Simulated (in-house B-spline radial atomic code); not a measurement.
Whole-atom quantities along the 65-electron series, configuration 1s2 2s2 2p6 3s2 3p6 3d10 4s2 4p6 4d10 4f14 5s2 5p1/2(2) 5p3/2(1). Breit and QED terms are first order and not part of the total energy; the density at the nucleus is averaged over the nuclear charge. Computed with a radial B-spline atomic code at the basis-set limit: Dirac-Hartree-Fock, jj configuration that fills j = l - 1/2 first, finite nuclei.

| ion | Z | E/Z² (Eh) | Σ<r²> (bohr²) | n(0)/Z³ (bohr⁻³) | Lamb diamagnetic shielding (ppm) | repulsion over attraction | Breit energy (eV) | self-energy (eV) | vacuum polarisation (eV) |
| --- | --- | --- | --- | --- | --- | --- | --- | --- | --- |
| W9+ | 74 | -2.9463 | 18.076 | 3.2266 | 9586.65 | 0.1417 | 458.44 | 381.12 | -68.697 |
| Re10+ | 75 | -2.9652 | 16.855 | 3.3581 | 9782.48 | 0.14034 | 480.41 | 401.38 | -73.401 |
| Os11+ | 76 | -2.984 | 15.775 | 3.4876 | 9980.11 | 0.13897 | 503.15 | 422.55 | -78.387 |
| Ir12+ | 77 | ? | ? | ? | ? | ? | ? | ? | ? |
| Pt13+ | 78 | -3.0215 | 13.943 | 3.7857 | 10381.4 | 0.13618 | 551.05 | 467.73 | -89.331 |
| Au14+ | 79 | -3.0401 | 13.159 | 3.9465 | 10585.3 | 0.13477 | 576.25 | 491.83 | -95.32 |
| Hg15+ | 80 | -3.0587 | 12.445 | 4.1108 | 10791.3 | 0.13335 | 602.3 | 517.01 | -101.67 |
| Tl16+ | 81 | -3.0771 | 11.793 | 4.2895 | 10999.8 | 0.13194 | 629.24 | 543.3 | -108.43 |
| Pb17+ | 82 | -3.0956 | 11.196 | 4.4733 | 11210.8 | 0.13052 | 657.08 | 570.75 | -115.61 |
| Bi18+ | 83 | ? | ? | ? | ? | ? | ? | ? | ? |
| Po19+ | 84 | -3.1323 | 10.137 | 4.8675 | 11640.6 | 0.12769 | 715.55 | 629.35 | -131.33 |
| At20+ | 85 | -3.1507 | 9.6658 | 5.1045 | 11859.9 | 0.12628 | 746.26 | 660.59 | -139.98 |
| Rn21+ | 86 | -3.1689 | 9.2284 | 5.2759 | 12081.5 | 0.12488 | 777.92 | 693.17 | -149.02 |
| Fr22+ | 87 | -3.1873 | 8.8211 | 5.525 | 12306.8 | 0.12348 | 810.65 | 727.21 | -158.77 |
| Ra23+ | 88 | -3.2056 | 8.4411 | 5.7777 | 12535.2 | 0.12208 | 844.44 | 762.77 | -169.11 |
| Ac24+ | 89 | -3.2239 | 8.0857 | 6.088 | 12767.5 | 0.12068 | 879.34 | 799.93 | -180.22 |
| Th25+ | 90 | -3.2422 | 7.7527 | 6.3208 | 13002.4 | 0.1193 | 915.3 | 838.73 | -191.8 |
| Pa26+ | 91 | -3.2607 | 7.4401 | 6.6907 | 13242.3 | 0.11791 | 952.49 | 879.31 | -204.46 |
| U27+ | 92 | -3.279 | 7.1462 | 6.9225 | 13484.5 | 0.11654 | 990.76 | 921.7 | -217.48 |
| Np28+ | 93 | ? | ? | ? | ? | ? | ? | ? | ? |
| Pu29+ | 94 | -3.316 | 6.6084 | 7.6225 | 13983.2 | 0.11381 | 1071.13 | 1012.55 | -246.68 |

Problem. Fill in the row of Ir12+.

Solution. E/Z² (Eh): -3.0028; Σ<r²> (bohr²): 14.811; n(0)/Z³ (bohr⁻³): 3.6369; Lamb diamagnetic shielding (ppm): 10179.8; repulsion over attraction: 0.13758; Breit energy (eV): 526.69; self-energy (eV): 444.65; vacuum polarisation (eV): -83.699.

Problem. Fill in the row of Bi18+.

Solution. E/Z² (Eh): -3.114; Σ<r²> (bohr²): 10.645; n(0)/Z³ (bohr⁻³): 4.6692; Lamb diamagnetic shielding (ppm): 11424.4; repulsion over attraction: 0.12911; Breit energy (eV): 685.84; self-energy (eV): 599.42; vacuum polarisation (eV): -123.24.

Problem. Fill in the row of Np28+.

Solution. E/Z² (Eh): -3.2976; Σ<r²> (bohr²): 6.8694; n(0)/Z³ (bohr⁻³): 7.359; Lamb diamagnetic shielding (ppm): 13732.7; repulsion over attraction: 0.11516; Breit energy (eV): 1030.39; self-energy (eV): 966.12; vacuum polarisation (eV): -231.91.

Problem. With what power of Z does the column «self-energy (eV)» change over this range?

Solution. A fit of the logarithm of its size against log Z from Z = 74 to 94 has slope 4.08. One-loop self-energy scales as Z⁴F(Zα), where F varies slowly.

Cost: 21 timed runs behind this needed 0.72 to 2.5 s of wall time each (median 1.1 s), on one thread (processor not recorded).
